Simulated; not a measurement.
Results of a calculation; reference values are marked as such.
The beryllium ion Be+, 3 electrons, occupied as 2s1 3d2 (not the ground configuration). Level of theory: scalar-relativistic Kohn-Sham, PBE, spin-polarised, spherical densities, point nucleus; open shells are filled with parallel spins first (a radial shooting solver on a logarithmic mesh with Libxc functionals).

Unscreened Slater integrals over Kohn-Sham orbitals (cm^-1). They are taken over the spin-up orbitals. Empty in this configuration: 2p.

F0(3d,3d): 56158
F2(3d,3d): 28269
F4(3d,3d): 18103
F0(3d,2s): 71668
G2(3d,2s): 17770
F0(3d,2p): 72602
F2(3d,2p): 20795
G1(3d,2p): 18827
G3(3d,2p): 10841
F0(2s,2s): 128710
F0(2s,2p): 136940
G1(2s,2p): 77759
F0(2p,2p): 149930
F2(2p,2p): 72179

Derived for the open shells (J is the average intra-shell exchange parameter used in DFT+U). 3d: Racah B = F2/49 - 5 F4/441 = 371.7 cm^-1, C = 35 F4/441 = 1437 cm^-1, C/B = 3.87, F4/F2 = 0.640, J = (F2 + F4)/14 = 3312 cm^-1.

Time and hardware: the run behind this took 0.09 s on one thread (processor not recorded).
